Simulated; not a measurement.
Reactions of `CN=[CH][GeH3]`.

Gas-phase electronic energies from the program, PBE0-D4/def2-TZVP geometries. CBS: MP2 limit from def2 TZ/QZ plus the TZ coupled-cluster correction, frozen cores. This one scheme is used for every species. Double bonds are as drawn, so ΔE can hold a change between cis and trans. For Ge outer-core shells are correlated without core-valence functions, which leaves a few kJ/mol of doubt a bond. Scalar relativity is left out up to krypton. One conformer a species, not always the lowest.

```
                                                               reaction  HF/CBS(def2) (kJ/mol)  CCSD(T)/CBS(def2) (kJ/mol)
                             `C/N=[CH]\[GeH3]` + H–F → `C/N=C\F` + GeH₄                    -17                          19
       `C/N=[CH]\[GeH3]` + `[SiH3]C=S` → `[SiH3][C](=S)[GeH3]` + `C=NC`                    -12                         -14
                      `C/N=[CH]\[GeH3]` + `BC` → `C[BH][GeH3]` + `C=NC`                    -19                         -19
           `C/N=[CH]\[GeH3]` + `c1ccccc1` → `[GeH3][c]1ccccc1` + `C=NC`                    -10                         -10
`C/N=[CH]\[GeH3]` + `[Cl][GeH2][Cl]` → `[Cl][GeH]([Cl])[GeH3]` + `C=NC`                    -62                         -60
                       `C/N=[CH]\[GeH3]` + `BS` → `B[S][GeH3]` + `C=NC`                    -77                         -63
  `C/N=[CH]\[GeH3]` + `C[BH][AlH][F]` → `C[B]([GeH3])[AlH][F]` + `C=NC`                    -21                         -27
```

Largest T1 diagnostic: 0.015, for `[SiH3]C=S`.

Wall times of runs on species here (2 to 15 atoms): PBE0-D4/def2-TZVP relaxation (17 runs), 0.76 to 97 s each on 2 to 4 threads, plus one NVIDIA H100 GPU for one of the runs; PBE0-D4/def2-TZVP vibrational analysis (14 runs), 1.2 s to 4.2 min each on 2 to 4 threads, plus one NVIDIA H100 GPU for one of the runs. They ran on various AMD EPYC, Arm Neoverse and Intel Xeon processors (where recorded). Some hosts and some GPUs were shared, and the program was a development build.
